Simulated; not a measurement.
Reactions of BH$_{5}$SSeSi, SMILES `SB[SiH2][SeH]`.

Program: an electronic-structure code. Geometries: PBE0-D4/def2-TZVP. ΔE: electronic, gas phase. CCSD(T)/CBS is the MP2 limit (def2-TZVPP, def2-QZVPP) plus CCSD(T) − MP2 in def2-TZVPP, frozen cores. This one scheme is used for every species. Functionals use def2-TZVPP. For Br, Se outer-core shells are correlated without core-valence functions, which leaves a few kJ/mol of doubt a bond. Scalar relativity is left out up to krypton. Each species was taken in one conformer, which may not be the lowest.

| reaction | B2PLYP (kJ/mol) | ωB97X-V (kJ/mol) | HF/CBS(def2) (kJ/mol) |
| --- | --- | --- | --- |
| `SB[SiH2][SeH]` + H₂S → `S[SiH2][SeH]` + `BS` | -70 | -66 | -80 |
| `SB[SiH2][SeH]` + NH₃ → `N[SiH2][SeH]` + `BS` | -69 | -64 | -87 |
| `SB[SiH2][SeH]` + `C=S` → `S=CBS` + `[SiH3][SeH]` | -28 | -22 | -23 |
| `SB[SiH2][SeH]` + `CC(Br)Br` → `[SeH][SiH2]Br` + `CC(Br)BS` | -168 | -166 | -183 |
| `SB[SiH2][SeH]` + `O[SiH2]F` → `F[SiH2]OBS` + `[SiH3][SeH]` | -128 | -124 | -151 |
| `SB[SiH2][SeH]` + `[AlH2][SH]` → `[AlH2][S]BS` + `[SiH3][SeH]` | -67 | -63 | -68 |
| `SB[SiH2][SeH]` + `CC(C)N` → `N[SiH2][SeH]` + `CC(C)BS` | -125 | -118 | -132 |
| `SB[SiH2][SeH]` + PH₃ → `PBS` + `[SiH3][SeH]` | -30 | -27 | -35 |
| `SB[SiH2][SeH]` + CH₃OH → `OC[SiH2][SeH]` + `BS` | 5 | 6 | -3 |
| `SB[SiH2][SeH]` + `C=C(C)[SiH2]F` → `C=C([SeH])[SiH2]F` + `C[SiH2]BS` | 60 | 64 | 72 |

(1) Give the CCSD(T)/CBS values in the same order. (Estimate.)

Largest T1 diagnostic: 0.017, for `S=CBS`.

Answers

(1) Computed: -66, -61, -24, -169, -119, -64, -121, -26, 8, 64 kJ/mol.

Wall-clock times of runs on species here (3 to 14 atoms): PBE0-D4/def2-TZVPP single point (25 runs), 0.25 to 4.6 s each; PBE0-D4/def2-TZVP vibrational analysis (20 runs), 2.9 s to 4.2 min each. They ran on 2 to 4 threads of various AMD EPYC, Arm Neoverse and Intel Xeon processors (where recorded). Some hosts were shared, so the times are rough. The program was a development build.
